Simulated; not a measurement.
Cost and result for the atomization energy of C$_{8}$H$_{18}$O, SMILES `CC(C)COC(C)(C)C` (27 atoms, 26 bonds).

```xyz
27

C     2.242    1.227    0.726
C     2.066   -0.183    0.186
C     3.126   -0.518   -0.852
C     0.683   -0.376   -0.409
O    -0.273   -0.204    0.605
C    -1.644   -0.115    0.219
C    -2.065   -1.319   -0.613
C    -2.394   -0.104    1.540
C    -1.906    1.183   -0.538
H     2.172    1.961   -0.085
H     1.472    1.462    1.462
H     3.219    1.347    1.199
H     2.155   -0.889    1.020
H     4.129   -0.413   -0.434
H     3.056    0.155   -1.713
H     3.022   -1.543   -1.219
H     0.611   -1.381   -0.847
H     0.540    0.350   -1.224
H    -1.579   -1.328   -1.591
H    -3.144   -1.300   -0.781
H    -1.816   -2.247   -0.092
H    -3.469   -0.015    1.376
H    -2.198   -1.026    2.092
H    -2.063    0.737    2.152
H    -1.565    2.037    0.051
H    -1.398    1.203   -1.504
H    -2.975    1.300   -0.729
```

Charge 0, multiplicity 1. Geometry: relaxed with PBE0-D4/def2-TZVP. It is one conformer, not always the lowest. Program: an electronic-structure code. All runs use 4 threads of an AMD EPYC 7R13 on a shared host and a share of an NVIDIA H100 80 GB. Times are those of one run each, without the atoms' runs, and a repeat can differ threefold. Electronic energies, without spin–orbit coupling; frozen cores. CCSD(T)/CBS adds CCSD(T) − MP2 in def2-TZVPP to the MP2 limit, and its time is that of the two runs behind it. T1 = 0.010.

CCSD(T)/CBS is a level of theory with its own doubt, some kJ/mol a heavy atom from the limit and from the frozen cores, so smaller differences don't rank the functionals.

```
                           level  functions  wall time
            revPBE-D4/def2-TZVPP        531      2.4 s
              BLYP-D4/def2-TZVPP        531      2.7 s
 PBE-D4/def2-TZVPP (with forces)        531      2.9 s
               B97M-V/def2-TZVPP        531      3.3 s
                CCSD(T)/def2-SVP        216      3.5 s
             BHLYP-D4/def2-TZVPP        531      4.3 s
             PBE-QIDH/def2-TZVPP        531      4.4 s
           r2SCANh-D4/def2-TZVPP        531      4.7 s
               B2PLYP/def2-TZVPP        531        6 s
                  MP2/def2-QZVPP       1053        7 s
ωB97M-V/def2-TZVPP (with forces)        531        9 s
              CCSD(T)/def2-TZVPP        531       57 s
               CCSD(T)/CBS(def2)          –       64 s
```

What atomization energy does each give, and how far from CCSD(T)/CBS? (An estimate is asked.)

Computed: 
| level | atomization (kcal/mol) | difference from CCSD(T)/CBS | per bond |
| --- | --- | --- | --- |
| revPBE-D4/def2-TZVPP | 2568.7 | -8.4 | -0.3 |
| BLYP-D4/def2-TZVPP | 2562.9 | -14.2 | -0.5 |
| PBE-D4/def2-TZVPP (with forces) | 2623.2 | 46.1 | 1.8 |
| B97M-V/def2-TZVPP | 2580.2 | 3.1 | 0.1 |
| CCSD(T)/def2-SVP | 2483.9 | -93.2 | -3.6 |
| BHLYP-D4/def2-TZVPP | 2518.9 | -58.2 | -2.2 |
| PBE-QIDH/def2-TZVPP | 2573.5 | -3.6 | -0.1 |
| r2SCANh-D4/def2-TZVPP | 2572.5 | -4.6 | -0.2 |
| B2PLYP/def2-TZVPP | 2550.4 | -26.7 | -1.0 |
| MP2/def2-QZVPP | 2580.9 | 3.8 | 0.1 |
| ωB97M-V/def2-TZVPP (with forces) | 2583.8 | 6.7 | 0.3 |
| CCSD(T)/def2-TZVPP | 2523.6 | -53.5 | -2.1 |
| CCSD(T)/CBS(def2) | 2577.1 | 0.0 | 0.0 |

At CCSD(T), def2-SVP lies −93.2 kcal/mol from the extrapolated value and def2-TZVPP −53.5 kcal/mol: correlation converges slowly with the basis, and small sets miss more of it in the bonded molecule than in its fragments. Leaving LDA and LC-ωPBE aside and taking each functional with its dispersion term where it has one, the values spread over 104.3 kcal/mol, from BHLYP-D4 to PBE-D4. LDA lies +321.4 kcal/mol from PBE without D4, its usual overbinding. From BLYP to BHLYP (50 % exact exchange), in def2-TZVPP and without D4, the atomization energy moves by −28.0 kcal/mol: exact exchange takes away binding that semilocal exchange gives to molecules.
